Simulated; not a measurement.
`FC[SiH2][NH][AlH2]` + `BC` → `BC[SiH2]CF` + `[NH2][AlH2]`  (formal exchange of groups at the Si–N bond)

Gas-phase electronic energies from the program, PBE0-D4/def2-TZVP geometries. CCSD(T)/CBS adds triple-zeta CCSD(T) − MP2 to the extrapolated MP2 energy (def2 sets, frozen cores). This one scheme is used for every species. DFT in def2-TZVPP. B3LYP here is the variant with VWN-RPA as its local correlation; programs differ in this. One conformer a species, not always the lowest. Close contacts that the SMILES don't draw, and that count in the energies: Al···F 2.01 Å in `FC[SiH2][NH][AlH2]`.

| level | ΔE (kcal/mol) | difference from CCSD(T)/CBS |
| --- | --- | --- |
| PBE-D4 | 11.3 | -4.2 |
| r2SCAN-D4 | 15.0 | -0.5 |
| ωB97X-V | 15.2 | -0.3 |
| ωB97M-V | 15.3 | -0.2 |
| B2PLYP | 14.5 | -1.0 |
| PBE | 10.6 | -4.9 |
| PBE0 | 12.5 | -3.0 |
| B3LYP | 13.2 | -2.3 |
| MP2/def2-TZVPP | 15.2 | -0.3 |
| HF/def2-QZVPP | 17.3 | 1.8 |
| CCSD(T)/CBS | 15.5 | 0 |

Largest T1 diagnostic among the species: 0.012.

The D4 term adds +1.3 kcal/mol with B3LYP and +0.6 kcal/mol with PBE0; it sums over pairs of atoms, weighted by their polarisabilities, and B3LYP, whose exchange is more repulsive, gets the larger term. In def2-TZVPP, CCSD(T) changes the Hartree–Fock value by −1.7 kcal/mol (the triples alone add −0.1 kcal/mol) and MP2 changes it by −1.7 kcal/mol. From PBE to PBE0 (25 % exact exchange), in def2-TZVPP and without D4, ΔE moves by +1.9 kcal/mol.

CCSD(T)/CBS has its own doubt, a few kJ/mol and more with outer-core shells, so smaller differences from it don't rank the levels.

Wall-clock times of runs on species here (6 to 13 atoms): PBE-D4/def2-TZVPP single point (4 runs), 1.5 to 3 s each on 2 to 4 threads; B97M-V/def2-TZVPP single point (3 runs), 3.1 to 10 s each on 2 to 4 threads; MP2/def2-QZVPP single point (2 runs), 26 to 27 s each on 4 threads; CCSD(T)/def2-TZVPP single point (4 runs), 7 s to 3.5 min each on 2 to 4 threads. They ran on Arm Neoverse V1 or Arm Neoverse V2 (where recorded). Some hosts were shared, and the program was a development build.
